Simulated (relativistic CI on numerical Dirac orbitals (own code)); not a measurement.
Sensitivity of the levels of Lr¹⁵⁺ to α and to the nuclear radius

Method of calculation: Dirac-Coulomb-Breit CI, orbitals from a KLI potential per configuration, derivatives by finite differences, unscaled Slater integrals, QED left out (own radial code, finite nucleus).

Configurations in the expansion (outside the closed core [Xe] 4f14 5d10): 5f8 6s2, 5f10, 5f9 6s. The list is cut by size and lacks configurations that can hold low levels.

With x = (α/α₀)² − 1 an excitation energy changes as ω = ω₀ + qx; K = 2q/ω₀ is the relative enhancement. Terms are leading LS components, so labels can repeat. The field-shift factor is F = δν/δ⟨r²⟩ for the transition from the lowest level.

Lowest level 5f8 6s2 7F_6.

```
        Level  ω₀ (cm⁻¹)  q (cm⁻¹)       K  F (GHz/fm²)
 5f8 6s2 7F_4     7932.1     -3146  -0.793       -0.991
 5f8 6s2 7F_5    12395.8     14380    2.32         9.77
 5f8 6s2 7F_2    17051.9      4803   0.563         4.63
 5f8 6s2 7F_3    17655.6     14380    1.63         10.3
 5f8 6s2 7F_1    22452.4     17790    1.58         12.8
 5f8 6s2 7F_0    22476.0     14490    1.29         10.8
 5f8 6s2 3H_6    27958.7     -2688  -0.192         1.53
 5f8 6s2 7F_4    33043.8     14220   0.861         11.9
5f8 6s2 5L_10    37780.1      6547   0.347         8.27
 5f8 6s2 5D_4    38225.6     10980   0.574         10.6
 5f8 6s2 5H_7    39285.0      4350   0.221         7.07
 5f8 6s2 5H_5    41561.0      9329   0.449         10.1
 5f8 6s2 7F_2    42997.7     13950   0.649         12.8
```

At this charge energies of transitions that change n are usually good to better than 1 %, and those within a shell (Δn = 0) to a few per cent. Terms inside the open d or f shell come out 10 to 20 % too wide with unscaled integrals. Levels and lines within the n = 5 or 6 shells can be off by up to 10 % or somewhat more, and those that change n by about 2 %, since core polarisation is missing.
